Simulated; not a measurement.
`C[O][GaH][OH]` + HBr → `[OH][GaH][Br]` + CH₃OH at 600 K and 1 bar (ligand exchange at a Ga–O bond).

Calculated with an electronic-structure code (gas phase, PBE0-D4/def2-TZVP geometries, no zero-point term in ΔE). CBS: MP2 limit from def2 TZ/QZ plus the TZ coupled-cluster correction, frozen cores. This one scheme is used for every species. For Br, Ga outer-core shells are correlated without core-valence functions, which leaves a few kJ/mol of doubt a bond. Scalar relativity is left out up to krypton. Each species was taken in one conformer, which may not be the lowest.

```
        species  CCSD(T)/CBS energy (Eh)  H − E (kJ/mol)  S (J/(mol·K))
`C[O][GaH][OH]`              -2115.38867           218.1          416.4
            HBr              -2573.91920            33.5          219.1
`[OH][GaH][Br]`              -4573.71961            95.5          366.0
          CH₃OH               -115.61712           163.6          277.3
```

H − E and S are ideal-gas, rigid-rotor, harmonic terms from PBE0-D4/def2-TZVP, for one conformer and one mirror image of each species. 1 Eh = 2625.50 kJ/mol, R = 8.31446 J/(mol·K).

Task: By hand: ΔE, ΔH, ΔS and ΔG.

Result: ΔE = (-4573.71961) + (-115.61712) − (-2115.38867) − (-2573.91920) = -0.02886 Eh = -75.8 kJ/mol. Δ(H − E) = 95.5 + 163.6 − 218.1 − 33.5 = 7.5, so ΔH = -68.3 kJ/mol. ΔS = 366.0 + 277.3 − 416.4 − 219.1 = 7.8 J/(mol·K). ΔG = -68.3 − 600 × (7.8)/1000 = -73.0 kJ/mol.

Task: By hand: the equilibrium constant, and the temperature at which ΔG would vanish if ΔH and ΔS stayed fixed.

Result: log₁₀ K = −ΔG/(RT ln 10) = 6.4. ΔH and −TΔS have one sign here, so there is no such temperature.

The number of gas molecules stays the same, so ΔS is small and ΔH decides. A doubt of 5 kJ/mol in ΔE shifts log₁₀ K by 0.4 here. Other conformers and mirror images would add mixing entropy, several J/(mol·K) or more a flexible species. These are equilibria of isolated gas molecules and say nothing of rates. Largest T1 diagnostic: 0.015 (customary marks: 0.02 for closed shells, 0.045 for open ones).

ΔS is within the doubt of such terms, so its sign, and with it that verdict, could turn.

Wall-clock times of runs on species here (2 to 9 atoms): PBE0-D4/def2-TZVP relaxation (4 runs), 2.5 to 43 s each on 2 threads, plus one NVIDIA H100 GPU for one of the runs; PBE0-D4/def2-TZVP vibrational analysis (4 runs), 3.5 s to 2.4 min each on 2 threads, plus one NVIDIA H100 GPU for one of the runs. The processor was AMD EPYC 7R13 (where recorded). Some hosts and some GPUs were shared, so the times are rough. The program was a development build.
